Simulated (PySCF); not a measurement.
## Deuteron quadrupole couplings in 2-isopropylpyridine

2-isopropylpyridine, C₈H₁₁N.
Z-matrix (Å and degrees, PBE0-D3(BJ)/def2-SVP geometry), rows numbered from 1:
```
C 
C   1  1.5273
C   2  1.5274  1  111.37
C   2  1.5125  1  110.26  3   122.77
C   4  1.3995  2  121.87  1   118.34
C   5  1.3921  4  119.15  2   179.95
C   6  1.3918  5  118.78  4     0.03
C   7  1.3948  6  117.89  5     0.01
N   8  1.3278  7  123.50  6    -0.03
H   1  1.1009  2  110.89  3    56.50
H   1  1.1007  2  111.42  3   177.07
H   1  1.1004  2  109.76  3   -63.47
H   2  1.1032  1  108.68  3  -119.70
H   3  1.1007  2  111.43  1  -177.02
H   3  1.1010  2  110.89  1   -56.46
H   3  1.1004  2  109.79  1    63.50
H   5  1.0925  4  119.93  2    -0.03
H   6  1.0930  5  120.48  4  -179.98
H   7  1.0919  6  121.54  5  -180.00
H   8  1.0967  7  120.11  6   179.98
```

Level: PBE0/pcSseg-1 (PySCF, non-relativistic); Q(2H) = 0.00286 b; rigid geometry, the same for H and D, with no vibrational averaging.

**Question.** Rank these positions by the coupling χzz of a deuteron there, largest first.
A. H20 (aromatic hydrogen)
B. H13 (methine hydrogen)
C. H18 (aromatic hydrogen)

**Answer.** C (203 kHz), A (197 kHz), B (189 kHz).

**Question.** Tabulate Vzz, the asymmetry η and χzz = 234.96 MHz × Q × Vzz for every hydrogen position.

**Answer.** 
| atom | bonded to | bond length (Å) | Vzz (au) | η | χzz (kHz) |
| --- | --- | --- | --- | --- | --- |
| H10 | C1 | 1.101 | 0.2927 | 0.03 | 197 |
| H11 | C1 | 1.101 | 0.2922 | 0.03 | 196 |
| H12 | C1 | 1.100 | 0.2887 | 0.02 | 194 |
| H13 | C2 | 1.103 | 0.2810 | 0.03 | 189 |
| H14 | C3 | 1.101 | 0.2923 | 0.03 | 196 |
| H15 | C3 | 1.101 | 0.2927 | 0.03 | 197 |
| H16 | C3 | 1.100 | 0.2887 | 0.02 | 194 |
| H17 | C5 | 1.092 | 0.3038 | 0.07 | 204 |
| H18 | C6 | 1.093 | 0.3020 | 0.05 | 203 |
| H19 | C7 | 1.092 | 0.3055 | 0.07 | 205 |
| H20 | C8 | 1.097 | 0.2930 | 0.06 | 197 |

**Question.** How does χzz go with the bond length over the 11 C–H bonds?

**Answer.** A straight-line fit has a slope of -11.2 kHz for each 0.01 Å, with a correlation coefficient of -0.93, over lengths from 1.092 to 1.103 Å. The longer bonds have the smaller couplings here.

**Question.** A static deuteron (I = 1) shows a doublet split by (3/2)χ, (3/4)χ(1 + η) and (3/4)χ(1 − η) with the field along z, y and x of the gradient. What are these for H14?

**Answer.** With |χ| = 196.4 kHz and η = 0.029: 295, 152 and 143 kHz, to first order and without motion.

The structure is a single PBE0-D3(BJ)/def2-SVP conformer in the gas phase; no vibrational or solvent corrections. A larger basis could move these couplings by a tenth or more.

The run behind these numbers computed NMR shieldings as well. The run took 32 s of wall time on an Arm Neoverse V2 with one thread (shared host).
